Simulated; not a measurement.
Born–Oppenheimer molecular dynamics of ClH₅OSi₂ (9 atoms, charge 0, multiplicity 1). It starts from a relaxed structure.

Method: RKS PBE-D4/6-31G*.

```yaml
ensemble: NVE (velocity Verlet)
time_step: 0.5 fs
steps_asked: 150
starting_velocities_drawn_for: 2000 K
seed: 872803
```

First frame:

```xyz
9
Properties=species:S:1:pos:R:3
Si 0.056 0.021 0.046
Cl 0.235 0.611 2.034
H 1.398 0.149 -0.588
H -0.961 0.925 -0.573
O -0.409 -1.560 -0.063
Si -1.689 -2.525 0.439
H -1.546 -2.870 1.889
H -2.994 -1.814 0.227
H -1.652 -3.771 -0.386
```

Task: What does the run give?

Result: All steps were run.

* steps done: 150
* time covered: 75 fs
* mean temperature over the second half: 861 K
* spread of the potential energy over the second half: 13.8 meV per atom
* mean potential energy of the second half above the start: 114.8 meV per atom

The conserved energy stayed within 0.51 meV per atom of its start (net change 0.24 meV per atom), so the integration is sound. Over the second half the temperature averaged 0.43 of the 2000 K drawn at the start: a run that starts near a minimum puts about half its kinetic energy into the potential. A run of 0.075 ps of so small a system gives no equilibrium averages.

Task: What happens to the structure?

Result: The same pairs are bonded in the first frame and the last. Pairs count as bonded within 1.25 times the sum of covalent radii (0.12 Å more for H–H). Another seed would give other details.

Task: How do temperature and energy run in time?

Result: 
| time (fs) | T (K) | potential energy less start (eV) | conserved less start (meV/atom) |
| --- | --- | --- | --- |
| 0 | 2000 | 0.000 | 0.00 |
| 2.5 | 1598 | 0.366 | 0.33 |
| 5 | 1280 | 0.655 | 0.32 |
| 7.5 | 1191 | 0.734 | 0.23 |
| 10 | 940 | 0.961 | 0.26 |
| 12.5 | 821 | 1.071 | 0.47 |
| 15 | 1248 | 0.681 | 0.08 |
| 17.5 | 1201 | 0.726 | 0.26 |
| 20 | 1155 | 0.769 | 0.41 |
| 22.5 | 1521 | 0.435 | 0.17 |
| 25 | 1540 | 0.417 | 0.16 |
| 27.5 | 1286 | 0.650 | 0.46 |
| 30 | 1472 | 0.479 | 0.12 |
| 32.5 | 1255 | 0.676 | 0.19 |
| 35 | 841 | 1.053 | 0.46 |
| 37.5 | 939 | 0.962 | 0.21 |
| 40 | 854 | 1.039 | 0.18 |
| 42.5 | 520 | 1.343 | 0.48 |
| 45 | 753 | 1.130 | 0.21 |
| 47.5 | 898 | 0.998 | 0.15 |
| 50 | 721 | 1.162 | 0.45 |
| 52.5 | 947 | 0.955 | 0.18 |
| 55 | 957 | 0.945 | 0.18 |
| 57.5 | 690 | 1.189 | 0.40 |
| 60 | 854 | 1.039 | 0.23 |
| 62.5 | 959 | 0.943 | 0.14 |
| 65 | 811 | 1.079 | 0.39 |
| 67.5 | 1018 | 0.890 | 0.19 |
| 70 | 1032 | 0.878 | 0.23 |
| 72.5 | 904 | 0.994 | 0.33 |
| 75 | 1048 | 0.864 | 0.24 |

Run time: 7.7 min on 1 thread of Arm Neoverse V2, on a shared host, peak memory 0.13 GiB.
